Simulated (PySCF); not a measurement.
Compound: InMe2(tfac), C7H10F3InO2.
Bonds: In1–C2, In1–C6, In1–O10, In1–O19, O10–C11, C11–C12, C11–C13, C13–C14, C14–C15, C14–O19, C15–F16, C15–F17, C15–F18. Hydrogens: H3, H4, H5 on C2; H7, H8, H9 on C6; H20, H21, H22 on C12; H23 on C13.

Computed with PBE0-D3(BJ)/def2-SVP geometry optimisation, gas phase, def2 core potentials past Kr (PySCF).

Q: Give the optimised bond lengths and angles.

A: 
| bond | length (Å) |
| --- | --- |
| In1–C2, In1–C6 | 2.142 |
| In1–O10 | 2.209 |
| In1–O19 | 2.204 |
| C2–H3 and 5 like bonds | 1.099 |
| O10–C11 | 1.260 |
| C11–C12 | 1.502 |
| C11–C13 | 1.416 |
| C12–H20, C12–H21, C12–H22 | 1.099 |
| C13–C14 | 1.392 |
| C13–H23 | 1.088 |
| C14–C15 | 1.536 |
| C14–O19 | 1.259 |
| C15–F16, C15–F17, C15–F18 | 1.332 |

Bonds in one row agree within 0.01 Å and their mean is given. A selection of angles:
| angle | degrees |
| --- | --- |
| C2–In1–C6 | 143.4 |
| C2–In1–O10 | 103.2 |
| C2–In1–O19 | 103.7 |
| O10–In1–O19 | 82.8 |
| In1–O10–C11 | 130.0 |
| O10–C11–C12 | 115.8 |
| O10–C11–C13 | 125.5 |
| C12–C11–C13 | 118.7 |
| C11–C13–C14 | 124.7 |
| C13–C14–C15 | 118.2 |
| C13–C14–O19 | 129.4 |
| C15–C14–O19 | 112.4 |
| C14–C15–F16 | 113.1 |
| C14–C15–F17 | 110.1 |
| F16–C15–F17 | 107.8 |
| In1–O19–C14 | 127.4 |

Torsions: C2–In1–O10–C11 -97° (anticlinal); C2–In1–O19–C14 98° (anticlinal); In1–O10–C11–C12 176° (antiperiplanar); O10–C11–C13–C14 -1° (synperiplanar); C11–C13–C14–C15 -178° (antiperiplanar); C13–C14–C15–F16 -4° (synperiplanar); C13–C14–O19–In1 2° (synperiplanar). The mirror-image conformer, all signs reversed, is as good.

O10 (oxygen bonded to C and In) is bent (angle 130.0°). The C–C distances run from 1.392 Å (C13–C14) to 1.536 Å (C14–C15), a spread of 0.144 Å. Of the pairs four or more bonds apart, F16···H23 is among the closest relative to their van der Waals radii: 2.29 Å, 86 % of the sum of Bondi's values. In1 (indium bonded to 2 C and 2 O) has angles from 82.8° to 143.4°.

Point group: near Cs, missed by 0.39 Å at most; the miss may be what the optimiser left on a soft mode. No frequency check. One conformer, not necessarily the lowest.

The PBE0-D3(BJ)/def2-SVP geometry optimisation behind this (23 atoms in its input) took 6.2 min (wall time) on 2 threads of AMD EPYC 9R45, with a peak memory of 1.8 GiB. The host was shared with other jobs, which can slow a run.
